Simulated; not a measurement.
Reactions of `[CH3][Zn][PH2]`.

Calculated with an electronic-structure code (gas phase, PBE0-D4/def2-TZVP geometries, no zero-point term in ΔE). CBS: MP2 limit from def2 TZ/QZ plus the TZ coupled-cluster correction, frozen cores. This one scheme is used for every species. Functionals use def2-TZVPP. B3LYP here is the variant with VWN-RPA as its local correlation; programs differ in this. For Ga, Se outer-core shells are correlated without core-valence functions, which leaves a few kJ/mol of doubt a bond. Scalar relativity is left out up to krypton. One conformer a species, not always the lowest.

```
                                                          reaction  CCSD(T)/CBS(def2) (kJ/mol)
          `[CH3][Zn][PH2]` + `N=C(O)O` → `OC(O)=NP` + `[CH3][ZnH]`                           ?
                        `[CH3][Zn][PH2]` + H₂ → `[CH3][ZnH]` + PH₃                          39
        `[CH3][Zn][PH2]` + fluoromethane → `[CH3][Zn][CH2]F` + PH₃                          92
`[CH3][Zn][PH2]` + `FC(F)(F)[SeH]` → `[CH3][Zn][Se]C(F)(F)F` + PH₃                         -72
              `[CH3][Zn][PH2]` + `N=CF` → `F/C=N/P` + `[CH3][ZnH]`                           ?
        `[CH3][Zn][PH2]` + dimethylamine → `CN(C)P` + `[CH3][ZnH]`                          74
   `[CH3][Zn][PH2]` + `[PH2][GaH2]` → `P[PH][GaH2]` + `[CH3][ZnH]`                          53
```

Question: Fill in the missing values. (Best estimate.)

Answer: The calculation gave: `[CH3][Zn][PH2]` + `N=C(O)O` → `OC(O)=NP` + `[CH3][ZnH]`: +72.9 kJ/mol; `[CH3][Zn][PH2]` + `N=CF` → `F/C=N/P` + `[CH3][ZnH]`: +88.7 kJ/mol.

Largest T1 diagnostic: 0.014, for `P[PH][GaH2]`.

Wall-clock times of runs on species here (2 to 12 atoms): PBE0-D4/def2-TZVPP single point (16 runs), 0.05 to 14 s each on 2 to 4 threads; PBE0-D4/def2-TZVP vibrational analysis (15 runs), 0.15 s to 3.4 min each on 2 to 4 threads, plus one NVIDIA H100 GPU for one of the runs. They ran on various Arm Neoverse and Intel Xeon processors (where recorded). Some hosts and some GPUs were shared, and the program was a development build.
